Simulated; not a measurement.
Values are calculated unless marked as measured or tabulated.
Species: Og. Configuration: [Rn] 5f14 6d10 7s1.75 7p6 7d0.25 (fractional occupations, a model configuration). Level of theory: scalar-relativistic Kohn-Sham, exchange-only LDA, spin-polarised, spherical densities, finite nucleus; open shells are filled with parallel spins first (spin-orbit coupling, left out, can overturn this in heavy ions); Fermi nuclear charge, rms radius 6.14 fm (estimated from 0.836 A^(1/3) + 0.57 fm) (a radial shooting solver on a logarithmic mesh with Libxc functionals). Some entries of the table are withheld. Estimate them.

| orbital | occ. | eigenvalue (eV) | <r> (bohr) | <r^2> (bohr^2) |
|---|---|---|---|---|
| 1s up | 1 | -222527.2 | 0.008808 | 0.0001154 |
| 1s down | 1 | -222527.2 | 0.008808 | 0.0001154 |
| 2s up | 1 | -46590.77 | 0.03709 | 0.001666 |
| 2s down | 1 | -46590.76 | 0.03709 | 0.001666 |
| 2p up | 3 | -33531.75 | 0.03877 | 0.001858 |
| 2p down | 3 | -33531.75 | 0.03877 | 0.001858 |
| 3s up | 1 | -12663.33 | 0.09767 | 0.01099 |
| 3s down | 1 | -12663.32 | 0.09767 | 0.01099 |
| 3p up | 3 | -9206.551 | 0.1093 | 0.01391 |
| 3p down | 3 | -9206.546 | 0.1093 | 0.01391 |
| 3d up | 5 | -7340.966 | 0.1015 | 0.01203 |
| 3d down | 5 | -7340.961 | 0.1015 | 0.01203 |
| 4s up | 1 | -3729.926 | 0.2082 | 0.04902 |
| 4s down | 1 | -3729.919 | 0.2082 | 0.04902 |
| 4p up | 3 | -2614.274 | 0.2387 | 0.06471 |
| 4p down | 3 | -2614.266 | 0.2387 | 0.06471 |
| 4d up | 5 | -1906.991 | 0.2470 | 0.07005 |
| 4d down | 5 | -1906.983 | 0.2470 | 0.07005 |
| 4f up | 7 | -1280.226 | 0.2331 | 0.06244 |
| 4f down | 7 | -1280.218 | 0.2331 | 0.06244 |
| 5s up | 1 | -1033.489 | 0.4067 | 0.1850 |
| 5s down | 1 | -1033.477 | 0.4067 | 0.1850 |
| 5p up | 3 | -655.5881 | 0.4781 | 0.2564 |
| 5p down | 3 | -655.5743 | 0.4781 | 0.2564 |
| 5d up | 5 | -392.1356 | 0.5354 | 0.3242 |
| 5d down | 5 | -392.1185 | 0.5354 | 0.3242 |
| 6s up | 1 | -222.9707 | 0.8024 | 0.7159 |
| 6s down | 1 | -222.9416 | 0.8024 | 0.7158 |
| 5f up | 7 | -155.6417 | 0.6114 | 0.4307 |
| 5f down | 7 | -155.6208 | 0.6114 | 0.4307 |
| 6p up | 3 | -113.0726 | 0.9999 | 1.115 |
| 6p down | 3 | -113.0157 | 0.9995 | 1.114 |
| 6d up | 5 | -37.1518 | 1.299 | 1.910 |
| 6d down | 5 | -37.0294 | 1.298 | 1.908 |
| 7s up | 1 | -28.8724 | 1.785 | 3.560 |
| 7s down | 0.75 | -28.6866 | 1.786 | 3.565 |
| 7p up | 3 | -7.9231 | (1) | 8.061 |
| 7p down | 3 | -7.8136 | (2) | 8.133 |
| 7d up | 0.25 | -0.1816 | 25.93 | 740.3 |
| 6f up | 0 | -0.0556 | 33.46 | 1217 |

Answer. 
(1) 7p up <r> (bohr): 2.662
(2) 7p down <r> (bohr): 2.673

Timing: the run behind this took 0.65 s on one thread (processor not recorded).
